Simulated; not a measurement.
# Nudged elastic band run: ClH₄Sn

input.yaml

```yaml
crystal:
  periodic: [false, false, false]
  atoms:
    - { symbol: Sn, position_ang: [-0.062886, 0.0, -0.39434] }
    - { symbol: H, position_ang: [-0.043701, 0.0, 1.305844] }
    - { symbol: Cl, position_ang: [2.198953, 0.0, -1.084644] }
    - { symbol: H, position_ang: [-0.757803, 1.413017, -1.036236] }
    - { symbol: H, position_ang: [-0.757803, -1.413017, -1.036236] }
    - { symbol: H, position_ang: [0.056842, 0.0, 5.224312] }
magnetization:
  spin_polarized: true
  initial_magnetization: 1
basis:
  gaussian: { orbitals: def2-SVP }
hamiltonian:
  xc: hf
neb:
  order_check: false
  images: 5
  f_tol: 0.03
  max_iterations: 60
  final_atoms:
    - { symbol: Sn, position_ang: [-0.06882108, 0.0, -0.97296541] }
    - { symbol: H, position_ang: [0.34560969, 0.0, 4.21973432] }
    - { symbol: Cl, position_ang: [2.16447048, 0.0, -1.77907165] }
    - { symbol: H, position_ang: [-0.79657513, 1.419003, -1.60218718] }
    - { symbol: H, position_ang: [-0.79657513, -1.419003, -1.60218718] }
    - { symbol: H, position_ang: [-0.21450684, 0.0, 4.7153771] }
  initial_path:
    images:
      - { positions_ang: [[-0.062886, 0.0, -0.39434], [-0.043701, 0.0, 1.305844], [2.198953, 0.0, -1.084644], [-0.757803, 1.413017, -1.036236], [-0.757803, -1.413017, -1.036236], [0.056842, 0.0, 5.224312]] }
      - { positions_ang: [[-0.04166182, 0.0, -0.26294886], [-0.02992213, 0.0, 1.53383964], [2.22418678, 0.0, -0.98945173], [-0.77780034, 1.415278, -0.88444514], [-0.77780034, -1.415278, -0.88444514], [0.03659986, 0.0, 4.46615124]] }
      - { positions_ang: [[-0.02043764, 0.0, -0.13155772], [-0.01614326, 0.0, 1.76183528], [2.24942056, 0.0, -0.89425946], [-0.79779769, 1.417539, -0.73265429], [-0.79779769, -1.417539, -0.73265429], [0.01635772, 0.0, 3.70799048]] }
      - { positions_ang: [[0.00078653, 0.0, -0.00016658], [-0.00236439, 0.0, 1.98983092], [2.27465434, 0.0, -0.7990672], [-0.81779503, 1.4198, -0.58086343], [-0.81779503, -1.4198, -0.58086343], [-0.00388443, 0.0, 2.94982972]] }
      - { positions_ang: [[-0.02241601, 0.0, -0.32443286], [0.11362697, 0.0, 2.73313206], [2.23792639, 0.0, -1.12573535], [-0.81072173, 1.41953433, -0.92130468], [-0.81072173, -1.41953433, -0.92130468], [-0.0740919, 0.0, 3.53834551]] }
      - { positions_ang: [[-0.04561854, 0.0, -0.64869913], [0.22961833, 0.0, 3.47643319], [2.20119844, 0.0, -1.4524035], [-0.80364843, 1.41926867, -1.26174593], [-0.80364843, -1.41926867, -1.26174593], [-0.14429937, 0.0, 4.12686131]] }
      - { positions_ang: [[-0.06882108, 0.0, -0.97296541], [0.34560969, 0.0, 4.21973432], [2.16447048, 0.0, -1.77907165], [-0.79657513, 1.419003, -1.60218718], [-0.79657513, -1.419003, -1.60218718], [-0.21450684, 0.0, 4.7153771]] }
```

Launched with:

```bash
$ dft run input.yaml --threads 1 --pin off --max-ram 2048MiB --backend cpu --events-out ev --progress --plain --runs-dir out
```

Output, in part (warnings, iteration lines, the closing report on the highest movable image, with atoms numbered from 0):

```
NEB end point (image 0): max|allowed force component| = 7.609e-3 eV/Å (the criterion of neb.relax_end_points is 1.000e-2)
NEB end point (image 6): max|allowed force component| = 2.685e-2 eV/Å (the criterion of neb.relax_end_points is 1.000e-2)
NEB iter   1: max|band force component| = 2.521e0 eV/Å  barrier→ = 0.3472 eV  barrier← = 1.3097 eV  Δτ_max = 0.1996 Å  (297 SCF iters)
NEB iter   2: max|band force component| = 1.629e0 eV/Å  barrier→ = 0.1874 eV  barrier← = 1.1500 eV  Δτ_max = 0.1998 Å  (176 SCF iters)
NEB iter   3: max|band force component| = 8.636e-1 eV/Å  barrier→ = 0.1172 eV  barrier← = 1.0797 eV  Δτ_max = 0.1975 Å  (170 SCF iters)
NEB iter   4: max|band force component| = 1.120e0 eV/Å  barrier→ = 0.1304 eV  barrier← = 1.0930 eV  Δτ_max = 0.0893 Å  (171 SCF iters)
NEB iter   5: max|band force component| = 3.054e-1 eV/Å  barrier→ = 0.1308 eV  barrier← = 1.0934 eV  CI = image 2  Δτ_max = 0.0261 Å  (145 SCF iters)
NEB iter   6: max|band force component| = 3.699e-1 eV/Å  barrier→ = 0.1381 eV  barrier← = 1.1006 eV  CI = image 2  Δτ_max = 0.0699 Å  (154 SCF iters)
NEB iter   7: max|band force component| = 4.373e-1 eV/Å  barrier→ = 0.1625 eV  barrier← = 1.1250 eV  CI = image 2  Δτ_max = 0.0682 Å  (156 SCF iters)
NEB iter   8: max|band force component| = 5.024e-1 eV/Å  barrier→ = 0.1923 eV  barrier← = 1.1548 eV  CI = image 2  Δτ_max = 0.0836 Å  (157 SCF iters)
NEB iter   9: max|band force component| = 5.574e-1 eV/Å  barrier→ = 0.2287 eV  barrier← = 1.1913 eV  CI = image 2  Δτ_max = 0.1013 Å  (163 SCF iters)
NEB iter  10: max|band force component| = 6.038e-1 eV/Å  barrier→ = 0.2684 eV  barrier← = 1.2310 eV  CI = image 2  Δτ_max = 0.0994 Å  (163 SCF iters)
NEB iter  11: max|band force component| = 6.841e-1 eV/Å  barrier→ = 0.3203 eV  barrier← = 1.2828 eV  CI = image 2  Δτ_max = 0.1986 Å  (169 SCF iters)
NEB iter  12: max|band force component| = 7.604e-1 eV/Å  barrier→ = 0.5033 eV  barrier← = 1.4658 eV  CI = image 2  Δτ_max = 0.1014 Å  (169 SCF iters)
NEB iter  13: max|band force component| = 4.125e-1 eV/Å  barrier→ = 0.4471 eV  barrier← = 1.4096 eV  CI = image 2  Δτ_max = 0.2000 Å  (171 SCF iters)
NEB iter  14: max|band force component| = 1.000e-1 eV/Å  barrier→ = 0.3913 eV  barrier← = 1.3539 eV  CI = image 2  Δτ_max = 0.2000 Å  (172 SCF iters)
NEB iter  15: max|band force component| = 1.461e-1 eV/Å  barrier→ = 0.3850 eV  barrier← = 1.3475 eV  CI = image 2  Δτ_max = 0.1014 Å  (170 SCF iters)
NEB iter  16: max|band force component| = 1.093e-1 eV/Å  barrier→ = 0.3853 eV  barrier← = 1.3479 eV  CI = image 2  Δτ_max = 0.0411 Å  (171 SCF iters)
NEB iter  17: max|band force component| = 2.458e-2 eV/Å  barrier→ = 0.3854 eV  barrier← = 1.3480 eV  CI = image 2  Δτ_max = 0.0000 Å  (356 SCF iters)
Total energy: -18366.35806713 eV, -674.9512098025 hartree
Atom 0 at    -0.062563    -0.000000     0.023037 Å, force    -0.024058     0.000000     0.017507 eV/Å
Atom 1 at     0.015240     0.000000     1.837096 Å, force     0.005013     0.000000    -0.006709 eV/Å
Atom 2 at     2.172629    -0.000000    -0.750329 Å, force     0.014879    -0.000000    -0.004116 eV/Å
Atom 3 at    -0.786042     1.414863    -0.592075 Å, force     0.002209     0.004482    -0.002758 eV/Å
Atom 4 at    -0.786042    -1.414862    -0.592075 Å, force     0.002209    -0.004482    -0.002758 eV/Å
Atom 5 at     0.080381     0.000000     3.053047 Å, force    -0.000253     0.000000    -0.001166 eV/Å
Dipole moment:    -0.559270     0.000000     0.145970 e Å
```

The run converged. A vibrational analysis at the climbing image gives one clearly imaginary mode, 1652i cm⁻¹: a first-order saddle point.

Final band (atoms are numbered from 1 in the order of the input):

```
image  path coordinate (Å)  energy (kcal/mol)  Sn1–H2 (Å)  H2–H6 (Å)
    0                 0.00                0.0        1.70       3.92
    1                 1.19                0.4        1.70       2.62
    2                 2.39                8.9        1.82       1.22
    3                 3.32              -18.6        2.82       0.75
    4                 4.25              -21.7        3.61       0.75
    5                 5.18              -22.2        4.44       0.75
    6                 6.12              -22.2        5.21       0.75
```

Time of the run: 94 s on 1 thread of Arm Neoverse V2, with other jobs on the host, peak memory 0.14 GiB.
